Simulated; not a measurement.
```yaml
crystal:
  periodic: [false, false, false]
  atoms:
    - {symbol: C, position_ang: [3.370120, 5.084970, -0.008072]}
    - {symbol: C, position_ang: [2.691323, 4.063603, -0.005779]}
    - {symbol: C, position_ang: [1.902880, 2.874455, -0.003200]}
    - {symbol: C, position_ang: [2.548550, 1.629213, -0.000909]}
    - {symbol: C, position_ang: [3.983080, 1.506257, 0.000558]}
    - {symbol: C, position_ang: [4.254909, 0.166934, 0.004333]}
    - {symbol: C, position_ang: [2.981799, -0.505524, 0.004390]}
    - {symbol: N, position_ang: [1.927967, 0.391923, 0.001332]}
    - {symbol: C, position_ang: [2.872629, -1.903947, 0.005586]}
    - {symbol: C, position_ang: [4.062266, -2.691624, 0.009869]}
    - {symbol: C, position_ang: [5.085506, -3.367584, 0.014372]}
    - {symbol: C, position_ang: [1.627413, -2.549654, 0.002140]}
    - {symbol: C, position_ang: [1.504445, -3.984196, -0.000358]}
    - {symbol: C, position_ang: [0.165105, -4.256009, -0.003649]}
    - {symbol: C, position_ang: [-0.507371, -2.982891, -0.002416]}
    - {symbol: N, position_ang: [0.390108, -1.929057, 0.000413]}
    - {symbol: C, position_ang: [-1.905819, -2.873703, -0.001375]}
    - {symbol: C, position_ang: [-2.693860, -4.063121, -0.002565]}
    - {symbol: C, position_ang: [-3.371098, -5.085525, -0.003280]}
    - {symbol: C, position_ang: [-2.551533, -1.628471, 0.002056]}
    - {symbol: C, position_ang: [-3.986095, -1.505488, 0.005135]}
    - {symbol: C, position_ang: [-4.257915, -0.166157, 0.006813]}
    - {symbol: C, position_ang: [-2.984790, 0.506332, 0.004650]}
    - {symbol: N, position_ang: [-1.930941, -0.391160, 0.002365]}
    - {symbol: C, position_ang: [-2.875567, 1.904776, 0.003334]}
    - {symbol: C, position_ang: [-4.064862, 2.693019, 0.002853]}
    - {symbol: C, position_ang: [-5.086772, 3.371004, 0.001372]}
    - {symbol: C, position_ang: [-1.630317, 2.550466, 0.001092]}
    - {symbol: C, position_ang: [-1.507338, 3.985011, -0.000666]}
    - {symbol: C, position_ang: [-0.167995, 4.256818, -0.002750]}
    - {symbol: C, position_ang: [0.504468, 2.983698, -0.002162]}
    - {symbol: N, position_ang: [-0.393030, 1.929868, 0.000249]}
    - {symbol: H, position_ang: [3.968367, 5.985206, -0.009844]}
    - {symbol: H, position_ang: [4.673053, 2.355894, -0.000975]}
    - {symbol: H, position_ang: [5.221511, -0.346505, 0.006363]}
    - {symbol: H, position_ang: [5.987373, -3.963362, 0.017956]}
    - {symbol: H, position_ang: [2.354115, -4.674175, 0.000245]}
    - {symbol: H, position_ang: [-0.348379, -5.222599, -0.006197]}
    - {symbol: H, position_ang: [-3.968092, -5.986593, -0.003949]}
    - {symbol: H, position_ang: [-4.676064, -2.355148, 0.005749]}
    - {symbol: H, position_ang: [-5.224531, 0.347302, 0.009260]}
    - {symbol: H, position_ang: [-5.987515, 3.968490, -0.000043]}
    - {symbol: H, position_ang: [-2.357015, 4.674939, -0.000092]}
    - {symbol: H, position_ang: [0.345477, 5.223416, -0.004279]}
    - {symbol: Ni, position_ang: [-0.001463, 0.000400, 0.001073]}
basis:
  gaussian: {orbitals: "6-31G*", fitting: {mean_field: def2-universal-jkfit}}
hamiltonian: {xc: {name: revPBE}}
scf: {omitted_lower_state_checks: [starts]}
output: {forces: true}
```

```sh
$ dft run in.yaml --threads 2 --pin off --events-out ev --progress --plain --max-ram 22528MiB --backend cuda --devices 0, --max-vram 18GiB
```

Output, abridged:

```
Functional definition: revPBE
2888 factors; integrals over basis functions are off by at most 2.7e-1 eV
mean field evaluation 1: about -76168.7102 eV, gradient 1.5e2 eV
mean field evaluation 2: about -76008.7948 eV, gradient 3.4e2 eV
mean field evaluation 4: about -76205.4698 eV, gradient 5.5e1 eV
mean field evaluation 8: about -76211.6910 eV, gradient 1.9e1 eV
mean field evaluation 16: about -76212.4940 eV, gradient 1.9e-1 eV
mean field -76212.49414374 eV, -2800.7575010984 hartree, gradient 6.4e-5 eV, S^2 0.000000; 0 other end points of the search recorded, 0 dependent functions left out
reference -76212.49422909 eV, -2800.7575042351 hartree; 118, 118 occupied and 422, 422 virtual orbitals, 2888 factors
Total energy: -76212.49422909 eV, -2800.7575042351 hartree
Atom 0 force     0.057340     0.088151     0.000035 eV/Å
Atom 1 force     0.176545     0.265147    -0.000791 eV/Å
Atom 2 force    -0.042260    -0.063365     0.000052 eV/Å
Atom 3 force     0.194535     0.233412    -0.000520 eV/Å
Atom 4 force     0.242884     0.162860    -0.000220 eV/Å
Atom 5 force     0.286508    -0.055186     0.000554 eV/Å
Atom 6 force     0.270140    -0.139300     0.001313 eV/Å
Atom 7 force    -0.664716    -0.134214    -0.000183 eV/Å
Atom 8 force    -0.063997     0.042098    -0.000001 eV/Å
Atom 9 force     0.265957    -0.175966     0.001540 eV/Å
Atom 10 force     0.087216    -0.058769    -0.000582 eV/Å
Atom 11 force     0.233669    -0.195069     0.000579 eV/Å
Atom 12 force     0.163751    -0.242333     0.000192 eV/Å
Atom 13 force    -0.055861    -0.286482    -0.000825 eV/Å
Atom 14 force    -0.139316    -0.270198    -0.000695 eV/Å
Atom 15 force    -0.134565     0.664006     0.000208 eV/Å
Atom 16 force     0.042471     0.063992     0.000208 eV/Å
Atom 17 force    -0.175811    -0.265359    -0.000267 eV/Å
Atom 18 force    -0.058300    -0.087518    -0.000467 eV/Å
Atom 19 force    -0.194941    -0.233110     0.000039 eV/Å
Atom 20 force    -0.241698    -0.163760    -0.000106 eV/Å
Atom 21 force    -0.286223     0.056653     0.001146 eV/Å
Atom 22 force    -0.270070     0.139304     0.000519 eV/Å
Atom 23 force     0.663539     0.134772    -0.000464 eV/Å
Atom 24 force     0.063483    -0.042695     0.000360 eV/Å
Atom 25 force    -0.265091     0.175964    -0.000692 eV/Å
Atom 26 force    -0.087853     0.057596     0.000705 eV/Å
Atom 27 force    -0.233395     0.194570     0.000259 eV/Å
Atom 28 force    -0.162959     0.242109     0.000228 eV/Å
Atom 29 force     0.056064     0.286334    -0.000651 eV/Å
Atom 30 force     0.138887     0.270390    -0.000967 eV/Å
Atom 31 force     0.135121    -0.664196    -0.000056 eV/Å
Atom 32 force    -0.134902    -0.201822     0.000193 eV/Å
Atom 33 force    -0.120041    -0.172318     0.000500 eV/Å
Atom 34 force    -0.177667     0.111922    -0.000226 eV/Å
Atom 35 force    -0.202924     0.133265    -0.000722 eV/Å
Atom 36 force    -0.172535     0.120396    -0.000182 eV/Å
Atom 37 force     0.112034     0.177721     0.000658 eV/Å
Atom 38 force     0.134105     0.202317     0.000012 eV/Å
Atom 39 force     0.120169     0.172427    -0.000104 eV/Å
Atom 40 force     0.178019    -0.111943    -0.000917 eV/Å
Atom 41 force     0.202215    -0.134370     0.000786 eV/Å
Atom 42 force     0.172421    -0.119756    -0.000428 eV/Å
Atom 43 force    -0.111676    -0.177541     0.000033 eV/Å
Atom 44 force    -0.000274    -0.000131    -0.000053 eV/Å
Dipole moment:     0.000353     0.000118     0.000029 e Å
Checks for a lower state left out: starts
```

It took 5.5 s on 2 threads of AMD EPYC 7R13 on a shared host and a share (18 GiB) of an NVIDIA H100 80GB HBM3, peak host memory 1.1 GiB.

The 6-31G sets use Cartesian d functions. The restricted singlet is unstable towards broken spin symmetry in Hartree–Fock (as tested in another run); at RKS revPBE/6-31G* this wasn't settled.
